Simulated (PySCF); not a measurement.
Intended: Sb2, charge -1, doublet, at a GFN2-xTB geometry (a state made from the parent by changing its charge; the spin is typed, not shown lowest) (core potentials on Sb) (with the correct input its highest filled SCF level lies above zero, so its values depend strongly on the basis, on diffuse functions most of all), B3LYP/def2-SVP (PySCF).

PySCF was given this input:
```python
from pyscf import gto, scf, dft

mol = gto.M(
    atom='''
Sb   -0.000000   -0.000000   -1.260456
Sb    0.000000    0.000000    1.260456
''',
    basis='def2-svp',
    charge=-1,
    spin=1,
    verbose=4,
)

mf = dft.UKS(mol)
mf.xc = 'b3lyp'
mf.kernel()
mf.analyze()
```

It wrote (shortened):

```
PySCF version 2.14.0

[INPUT] verbose = 4
[INPUT] num. atoms = 2
[INPUT] num. electrons = 103
[INPUT] charge = -1
[INPUT] spin (= nelec alpha-beta = 2S) = 1
[INPUT] symmetry False subgroup None
[INPUT] Mole.unit = angstrom
[INPUT] Symbol           X                Y                Z      unit          X                Y                Z       unit  Magmom
[...]
nuclear repulsion = 545.988882437356
number of shells = 20
number of NR pGTOs = 122
number of NR cGTOs = 52
basis = def2-svp
ecp = {}

WARN: ECP not specified. The basis set def2-svp include an ECP. Recommended ECP: def2-SVP.

******** <class 'pyscf.dft.uks.UKS'> ********
method = UKS
initial guess = minao
damping factor = 0
level_shift factor = 0
DIIS = <class 'pyscf.scf.diis.CDIIS'>
diis_start_cycle = 1
diis_space = 8
diis_damp = 0
SCF conv_tol = 1e-09
SCF conv_tol_grad = None
SCF max_cycles = 50
direct_scf = True
direct_scf_tol = 1e-13
number electrons alpha = 52  beta = 51
XC library pyscf.dft.libxc version 7.1.2
    S. Lehtola, C. Steigemann, M. J. T. Oliveira, and M. A. L. Marques,  SoftwareX 7, 1–5 (2018)
XC functionals = b3lyp
    P. J. Stephens, F. J. Devlin, C. F. Chabalowski, and M. J. Frisch,  J. Phys. Chem. 98, 11623 (1994)
radial grids:
    Treutler-Ahlrichs [JCP 102, 346 (1995); DOI:10.1063/1.469408] (M4) radial grids

becke partition: Becke, JCP 88, 2547 (1988); DOI:10.1063/1.454033
pruning grids: <function nwchem_prune>
grids dens level: 3
symmetrized grids: False
atomic radii adjust function: <function treutler_atomic_radii_adjust>
small_rho_cutoff = 0
Set gradient conv threshold to 3.16228e-05
tot grids = 43920
init E= -2916.8881705783
cycle= 1 E= -3516.46448677036  delta_E= -600  |g|= 0.294  |ddm|= 93.3
cycle= 2 E= -3516.48688999532  delta_E= -0.0224  |g|= 0.00323  |ddm|= 9.62
cycle= 3 E= -3516.48690874284  delta_E= -1.87e-05  |g|= 9.16e-05  |ddm|= 0.325
cycle= 4 E= -3516.48690875708  delta_E= -1.42e-08  |g|= 5.52e-07  |ddm|= 0.00949
cycle= 5 E= -3516.48690875708  delta_E=    0  |g|= 4.01e-09  |ddm|= 3.84e-05
Extra cycle  E= -3516.48690875709  delta_E= -5.46e-12  |g|= 1e-10  |ddm|= 2.65e-07
converged SCF energy = -3516.48690875709  <S^2> = 0.75  2S+1 = 2
**** SCF Summaries ****
Total Energy =                       -3516.486908757086439
Nuclear Repulsion Energy =             545.988882437356096
One-electron Energy =                -5945.465098183465670
Two-electron Energy =                 1882.989306989022907
Two-electron Coulomb Energy =         1966.914028756610151
[...]
spin_pop of  0 Sb 3s        0.00069
spin_pop of  0 Sb 4s        0.00002
spin_pop of  0 Sb 2px       0.00000
spin_pop of  0 Sb 2py       0.00000
spin_pop of  0 Sb 2pz       0.01602
spin_pop of  0 Sb 3px       0.00000
spin_pop of  0 Sb 3py       0.00000
spin_pop of  0 Sb 3pz       0.01292
spin_pop of  0 Sb 4px      -0.00000
spin_pop of  0 Sb 4py      -0.00000
spin_pop of  0 Sb 4pz       0.00223
spin_pop of  0 Sb 5px      -0.00000
spin_pop of  0 Sb 5py       0.00000
spin_pop of  0 Sb 5pz       0.34636
spin_pop of  0 Sb 3dxy      0.00000
spin_pop of  0 Sb 3dyz     -0.00000
spin_pop of  0 Sb 3dz^2     0.03785
spin_pop of  0 Sb 3dxz      0.00000
spin_pop of  0 Sb 3dx2-y2   -0.00000
spin_pop of  0 Sb 4dxy      0.00000
spin_pop of  0 Sb 4dyz     -0.00000
spin_pop of  0 Sb 4dz^2     0.01858
spin_pop of  0 Sb 4dxz      0.00000
spin_pop of  0 Sb 4dx2-y2   -0.00000
spin_pop of  1 Sb 1s        0.04152
spin_pop of  1 Sb 2s        0.02380
spin_pop of  1 Sb 3s        0.00069
spin_pop of  1 Sb 4s        0.00002
spin_pop of  1 Sb 2px      -0.00000
spin_pop of  1 Sb 2py       0.00000
spin_pop of  1 Sb 2pz       0.01602
spin_pop of  1 Sb 3px      -0.00000
spin_pop of  1 Sb 3py      -0.00000
spin_pop of  1 Sb 3pz       0.01292
spin_pop of  1 Sb 4px       0.00000
spin_pop of  1 Sb 4py       0.00000
spin_pop of  1 Sb 4pz       0.00223
spin_pop of  1 Sb 5px      -0.00000
spin_pop of  1 Sb 5py      -0.00000
spin_pop of  1 Sb 5pz       0.34636
spin_pop of  1 Sb 3dxy     -0.00000
spin_pop of  1 Sb 3dyz     -0.00000
spin_pop of  1 Sb 3dz^2     0.03785
spin_pop of  1 Sb 3dxz     -0.00000
spin_pop of  1 Sb 3dx2-y2   -0.00000
spin_pop of  1 Sb 4dxy     -0.00000
spin_pop of  1 Sb 4dyz     -0.00000
spin_pop of  1 Sb 4dz^2     0.01858
spin_pop of  1 Sb 4dxz     -0.00000
spin_pop of  1 Sb 4dx2-y2   -0.00000
 ** Mulliken Spin Density (per atom)  **
spin density of  0 Sb =      0.50000
spin density of  1 Sb =      0.50000

WARN: Weak orthogonality for localized orbitals 2.417900470453643e-08

 ** Mulliken pop alpha/beta on meta-lowdin orthogonal AOs **
 ** Mulliken pop       alpha | beta **
In total            52.00000 | 51.00000
 ** Mulliken atomic charges   ( Nelec_alpha | Nelec_beta ) **
charge of  0Sb =     -0.50000  (    26.00000     25.50000 )
charge of  1Sb =     -0.50000  (    26.00000     25.50000 )

WARN: System has nonzero charge -1; the dipole moment is origin-dependent.
Location of origin: [0. 0. 0.]

Dipole moment(X, Y, Z, Debye): -0.00000,  0.00000, -0.00000
```

Q: What went wrong, and how is it mended?

A: The core potential that belongs to the basis was left out. The run ends without an error, but with the wrong result: -3516.48691 Eh against -480.71486 Eh for the correct input (-3035.77 Eh). Signs: nuclear repulsion 545.99 Eh in place of 111.05 Eh; electrons (alpha, beta) 52, 51 in place of 24, 23; electrons on the grid 103.000 in place of 47.000. Mend: add ecp for Sb.
```diff
     basis='def2-svp',
+    ecp={'Sb': 'def2-svp'},
     charge=-1,
```
